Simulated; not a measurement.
Consider the cleavage of the B–Si bond: `C=C[SiH2]BF` + NH₃ → `NBF` + `C=C[SiH3]`.

Gas-phase electronic energies from the program, PBE0-D4/def2-TZVP geometries. CBS: MP2 limit from def2 TZ/QZ plus the TZ coupled-cluster correction, frozen cores. This one scheme is used for every species. DFT in def2-TZVPP. HSE06 is defined as in plane-wave codes. Each species was taken in one conformer, which may not be the lowest.

`C=C[SiH2]BF`:

Z-matrix (Å, degrees):
```
Si
C 1 1.863
B 1 2.035 2 115.9
H 1 1.494 2 110.1 3 122.1
H 1 1.494 2 110.1 3 -122.0
C 2 1.331 1 124.3 3 0.6
H 2 1.090 1 117.9 3 -179.4
F 3 1.324 1 122.5 2 -0.6
H 3 1.204 1 121.8 2 179.5
H 6 1.087 2 121.8 1 180.0
H 6 1.085 2 122.2 1 -0.0
```

NH₃:

Z-matrix (Å, degrees):
```
N
H 1 1.013
H 1 1.013 2 107.1
H 1 1.013 2 107.1 3 -114.5
```

`NBF`:

```xyz
6

N     0.620   -0.221   -0.312
B    -0.539    0.211    0.322
F    -1.699    0.175   -0.342
H     1.515   -0.215    0.141
H     0.630   -0.565   -1.258
H    -0.527    0.616    1.448
```

`C=C[SiH3]`:

Z-matrix (Å, degrees):
```
Si
C 1 1.859
H 1 1.488 2 110.8
H 1 1.487 2 109.0 3 -120.3
H 1 1.488 2 110.8 3 119.3
C 2 1.330 1 123.1 3 120.2
H 2 1.089 1 118.8 3 -59.8
H 6 1.087 2 122.2 1 -180.0
H 6 1.087 2 121.7 1 0.0
```

(1) Is it downhill or uphill in electronic energy at CCSD(T)/CBS, and by how much? (An estimate is asked.)

(2) What do these levels give: HSE06-D4, ωB97X-V, r2SCAN0, BHLYP, RPA@PBE/def2-TZVPP, SCS-MP2/def2-QZVPP? (Estimate.)

(3) What do rigid-rotor, harmonic-oscillator terms from PBE0-D4/def2-TZVP frequencies (298.15 K, 1 bar) make of the CCSD(T)/CBS value? (Best estimate.)

Largest T1 diagnostic among the species: 0.014.

## Answers

(1) Computed: Downhill: ΔE = -163.1 kJ/mol.

(2) The program gave: HSE06-D4 -162.2, ωB97X-V -164.1, r2SCAN0 -171.2, BHLYP -177.3, RPA@PBE/def2-TZVPP -160.1, SCS-MP2/def2-QZVPP -170.3 kJ/mol.

(3) Computed: ΔZPE = +1.6 kJ/mol, ΔH = -165.8 kJ/mol, ΔS = -2 J/(mol·K), ΔG = -165.2 kJ/mol.

From BLYP to BHLYP (50 % exact exchange), in def2-TZVPP and without D4, ΔE moves by −9.0 kJ/mol. The D4 term adds +3.9 kJ/mol with B3LYP and +2.4 kJ/mol with PBE0; it sums over pairs of atoms, weighted by their polarisabilities, and B3LYP, whose exchange is more repulsive, gets the larger term. Leaving LDA and LC-ωPBE aside and taking each functional with its dispersion term where it has one, the values, not all of them listed here, spread over 18.1 kJ/mol, from CAM-B3LYP-D4 to revPBE-D4. LDA lies −11.5 kJ/mol from PBE without D4.

B3LYP here is the variant with VWN-RPA as its local correlation; programs differ in this.

Wall times of runs on species here (4 to 11 atoms): revPBE-D4/def2-TZVPP single point (4 runs), 0.35 to 2 s each on 2 to 4 threads; HSE06-D4/def2-TZVPP single point (2 runs), 0.55 to 2.2 s each on 2 threads; LC-wPBE/def2-TZVPP single point (2 runs), 0.75 to 2.4 s each on 2 to 4 threads; wB97X-V/def2-TZVPP single point (4 runs), 1.1 to 7 s each on 2 to 4 threads; MP2/def2-QZVPP single point (2 runs), 12 to 20 s each on 2 to 4 threads; CCSD(T)/def2-QZVPP single point (2 runs), 10 s to 2.8 min each on 2 threads. They ran on AMD EPYC 7R13 or Arm Neoverse V1 (where recorded). Some hosts were shared with other jobs. The program was a development build.
